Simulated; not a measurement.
The numbers below are computed, except where a source is named.
Ag II, 46 electrons, occupied as [Ar] 3d10 4s1.75 4p6 4d10 5d0.25 (fractional occupations, a model configuration). Level of theory: scalar-relativistic Kohn-Sham, LDA (Slater exchange, Perdew-Wang correlation), spin-unpolarised, spherical densities, finite nucleus; Fermi nuclear charge, rms radius 4.5454 fm (a radial shooting solver on a logarithmic mesh with Libxc functionals).

X-ray form factor f0, the Fourier transform of the density (f0(0) = 46):

sin(theta)/lambda (1/angstrom),f0 (electrons)
0.05,45.219
0.1,43.423
0.15,40.961
0.2,38.114
0.25,35.200
0.3,32.432
0.4,27.721
0.5,24.195
0.6,21.614
0.8,18.050
1,15.282
1.25,12.203
1.5,9.674
2,6.647

Run time: the calculation behind this took 0.14 s (wall time) on one thread (processor not recorded).
